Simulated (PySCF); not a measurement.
Rigid-rotor lines calculated for a species of formula C4H13AsSi (commonest isotopes; PySCF, PBE0-D3(BJ)/def2-SVP geometry optimisation, gas phase), labelled J(Ka,Kc):

| transition | MHz |
| --- | --- |
| 2(1,1) ← 1(1,0) | 5052.8 |
| 1(1,1) ← 0(0,0) | 3681.6 |
| 2(1,2) ← 1(1,1) | 4623.9 |
| 1(0,1) ← 0(0,0) | 2419.2 |
| 2(0,2) ← 1(0,1) | 4813.3 |

Problem. Find the rotational constants.

Solution. 1(0,1) ← 0(0,0) is B + C, 2(1,1) ← 1(1,0) is 3B + C and 2(1,2) ← 1(1,1) is B + 3C, so B − C is half the difference of the last two, 214.5 MHz. 1(1,1) ← 0(0,0) is A + C. A = 2579.3, B = 1316.8, C = 1102.4 MHz.

Problem. What moments of inertia, asymmetry and inertial defect follow?

Solution. I = 505379 MHz·u·Å² over each constant: Ia = 195.94, Ib = 383.79, Ic = 458.45 u·Å²; κ = (2B − A − C)/(A − C) = -0.710 (asymmetric top); Δ = Ic − Ia − Ib = -121.27 u·Å².

Problem. Which dipole components do these lines need?

Solution. μa and μb (a-type: ΔKa even, ΔKc odd; b-type: both odd). The calculation gives |μa| = 1.15 D, |μb| = 0.69 D, |μc| = 0.31 D.

Problem. Where do these fall, and of which type are they? 3(1,3) ← 3(0,3); 2(2,1) ← 2(1,2); 3(3,1) ← 2(2,0); 3(2,2) ← 3(1,2); 3(1,2) ← 3(0,3); 3(3,0) ← 2(2,1); 3(1,2) ← 2(2,1); 3(3,1) ← 3(2,1); 2(2,1) ← 1(1,1); 2(1,1) ← 2(0,2); 2(2,0) ← 1(1,1); 2(2,1) ← 2(1,1).

Solution. 
```json
{"transition": "3(1,3) ← 3(0,3)", "MHz": "835", "type": "c", "branch": "Q"}
{"transition": "2(1,1) ← 2(0,2)", "MHz": "1716", "type": "b", "branch": "Q"}
{"transition": "3(1,2) ← 3(0,3)", "MHz": "2120", "type": "b", "branch": "Q"}
{"transition": "3(2,2) ← 3(1,2)", "MHz": "3482", "type": "c", "branch": "Q"}
{"transition": "3(1,2) ← 2(2,1)", "MHz": "3775", "type": "b", "branch": "R"}
{"transition": "2(2,1) ← 2(1,1)", "MHz": "3787", "type": "c", "branch": "Q"}
{"transition": "2(2,1) ← 2(1,2)", "MHz": "4431", "type": "b", "branch": "Q"}
{"transition": "3(3,1) ← 3(2,1)", "MHz": "6740", "type": "c", "branch": "Q"}
{"transition": "2(2,1) ← 1(1,1)", "MHz": "9055", "type": "c", "branch": "R"}
{"transition": "2(2,0) ← 1(1,1)", "MHz": "9080", "type": "b", "branch": "R"}
{"transition": "3(3,1) ← 2(2,0)", "MHz": "14096", "type": "b", "branch": "R"}
{"transition": "3(3,0) ← 2(2,1)", "MHz": "14123", "type": "b", "branch": "R"}
```

Problem. Which structure gave them?

Solution. `CC(C)(C)[AsH][SiH3]`, point group C1. Three constants can't fix a structure by themselves; this is the one that was computed:
```xyz
19
C4H13AsSi angstrom
C     -0.511    1.210   -0.779
C     -0.862   -0.154   -0.199
C     -2.183   -0.650   -0.788
C     -0.961   -0.081    1.323
As     0.498   -1.587   -0.624
Si     2.520   -0.423   -0.229
H     -1.324    1.928   -0.567
H      0.410    1.623   -0.340
H     -0.377    1.169   -1.871
H     -2.140   -0.712   -1.887
H     -2.996    0.049   -0.526
H     -2.457   -1.643   -0.400
H     -1.751    0.631    1.615
H     -1.216   -1.058    1.762
H     -0.018    0.261    1.780
H      0.564   -1.316   -2.126
H      2.694    0.838   -1.015
H      3.642   -1.350   -0.573
H      2.616   -0.088    1.227
```

No PBE0-D3(BJ)/def2-SVP frequencies stand behind this structure, so it isn't proved a minimum. These are rigid-rotor constants of the computed structure; measured ground-state constants (B0) also hold zero-point vibration. A rigid rotor knows nothing of internal rotation, which can split or shift real lines. Quadrupole hyperfine structure (75As) is left out.

Hardware: one thread of an Arm Neoverse V2, shared host. Cost: 1.7 min, 0.74 GiB resident at most. This is the geometry optimisation.
